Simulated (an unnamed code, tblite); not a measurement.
Removing and adding an electron: fac-MnBr3(THF)3 (C12H24Br3MnO3). Charge 0, multiplicity 5. Geometry: r2SCAN-D4/def2-SVP. The unnamed code, gas phase; energy differences of separate SCF runs; the oxidised species was run as a quartet alone; the reduced species was run as a sextet alone.

```csv
atom,x (Å),y (Å),z (Å)
Mn1,1.143,-0.220,-1.205
Br2,0.738,-1.821,-2.919
O3,1.224,1.183,0.329
C4,0.148,2.150,0.480
C5,0.732,3.217,1.387
C6,2.174,3.276,0.886
C7,2.508,1.811,0.667
H8,-0.723,1.617,0.887
H9,-0.097,2.551,-0.517
H10,0.193,4.172,1.297
H11,0.694,2.896,2.442
H12,2.219,3.812,-0.076
H13,2.869,3.758,1.590
H14,3.203,1.628,-0.162
H15,2.880,1.306,1.573
Br16,1.709,1.674,-2.721
O17,0.269,-1.550,0.517
C18,0.524,-1.174,1.886
C19,0.331,-2.449,2.690
C20,0.877,-3.493,1.718
C21,0.342,-2.995,0.385
H22,-0.170,-0.360,2.155
H23,1.562,-0.804,1.962
H24,0.863,-2.419,3.653
H25,-0.740,-2.626,2.894
H26,1.978,-3.462,1.707
H27,0.556,-4.522,1.943
H28,0.991,-3.231,-0.469
H29,-0.678,-3.368,0.179
Br30,3.265,-1.263,-0.488
O31,-1.064,0.250,-1.349
C32,-2.074,-0.617,-0.784
C33,-3.373,-0.183,-1.439
C34,-2.893,0.155,-2.848
C35,-1.571,0.854,-2.577
H36,-2.050,-0.506,0.310
H37,-1.823,-1.662,-1.039
H38,-4.140,-0.972,-1.407
H39,-3.780,0.714,-0.940
H40,-2.716,-0.771,-3.422
H41,-3.590,0.787,-3.418
H42,-0.818,0.716,-3.365
H43,-1.693,1.936,-2.392
```

The xTB rows come from tblite. Single mean-field runs in def2-TZVP are fitted with def2-universal-jkfit.

**Question.** Estimate orbital energies and vertical ionisation energies and electron affinities at: GFN1-xTB; GFN2-xTB; LDA (SPW92)/def2-TZVP; PBE-D4/def2-TZVP; revPBE-D4/def2-TZVP; r2SCAN-D4/def2-TZVP; PBE0-D4/def2-TZVP.

**Answer.** 
```csv
level,−HOMO (eV),vertical IE (eV),−LUMO (eV),vertical EA (eV),HOMO–LUMO gap (eV),IE − EA (eV),remarks
GFN1-xTB,–,11.43,–,4.85,–,6.59,–
GFN2-xTB,–,11.10,–,5.79,–,5.31,–
LDA (SPW92)/def2-TZVP,4.81,7.06,4.55,2.16,0.26,4.90,"HOMO above zero (-1 sextet), spin-contaminated (⟨S²⟩ 4.01) (+1 quartet)"
PBE-D4/def2-TZVP,4.71,6.97,4.34,2.04,0.37,4.93,"HOMO above zero (-1 sextet), spin-contaminated (⟨S²⟩ 4.03) (+1 quartet)"
revPBE-D4/def2-TZVP,4.66,7.02,4.28,2.09,0.38,4.93,"HOMO above zero (-1 sextet), spin-contaminated (⟨S²⟩ 4.05) (+1 quartet)"
r2SCAN-D4/def2-TZVP,5.22,–,4.68,2.41,0.54,–,spin-contaminated (⟨S²⟩ 6.18) (quintet)
PBE0-D4/def2-TZVP,6.34,–,4.19,2.82,2.15,–,spin-contaminated (⟨S²⟩ 6.26) (quintet)
```

Relaxing the reduced species (r2SCAN-D4/def2-SVP) changes its energy by -0.69 eV at PBE-D4/def2-TZVP, so the adiabatic electron affinity to this nearest minimum is 2.73 eV. At PBE0-D4/def2-TZVP it is 3.57 eV.  Run but left out: HF/def2-TZVP (quintet: ⟨S²⟩ 6.85, where a pure state has 6.00); r2SCAN-D4/def2-TZVP, PBE0-D4/def2-TZVP (charge +1 quartet: ⟨S²⟩ 4.28 to 4.64, where a pure state has 3.75).   A HOMO above zero means that the electron is unbound at that level or that self-interaction error raises the level; the energy of removing that electron tells which. HOMO and LUMO are the levels of the spin that leaves or enters (xTB has no such levels and no spin-polarisation term). Other spin states of the ions may lie lower, which would lower the ionisation energy or raise the affinity. Raw xTB energy differences between charge states are shifted by several eV; the methods need an empirical correction for them. Sets without diffuse functions give affinities that are too small.

Run times (inputs of 43 atoms), wall time, on AMD EPYC 7R13, plus one NVIDIA H100 GPU: revPBE-D4/def2-TZVP single point in the unnamed code (3 runs), 7 to 9 s each on one NVIDIA H100 GPU, with 2 threads; PBE-D4/def2-TZVP single point in the unnamed code (4 runs), 7.5 to 16 s each on one NVIDIA H100 GPU, with 2 threads; PBE0-D4/def2-TZVP single point in the unnamed code (2 runs), 8 to 12 s each on one NVIDIA H100 GPU, with 2 threads; r2SCAN-D4/def2-TZVP single point in the unnamed code (2 runs), 9 to 13 s each on one NVIDIA H100 GPU, with 2 threads. The hosts and some GPUs were shared with other jobs. The unnamed code was a development build.
